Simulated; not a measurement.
lithium atom (Li), doublet.

The input:
Input:
```yaml
crystal:
  periodic: [false, false, false]
  atoms:
    - {symbol: Li, position_ang: [0.00000000, 0.00000000, 0.00000000]}
basis:
  gaussian:
    orbitals: 6-31G__.json
hamiltonian:
  xc: b3lyp
magnetization: {spin_polarized: true, initial_magnetization: 1}
```
The basis file holds 6-31G** in the JSON format of the Basis Set Exchange.

Q: What is the computed number of basis functions (B3LYP/6-31G** in the program)?

A: 15

Q: Predict the <S^2> from B3LYP/6-31G**.

A: 0.750

Q: Estimate the total energy that B3LYP/6-31G** returns for this input.

A: -7.4910 Eh
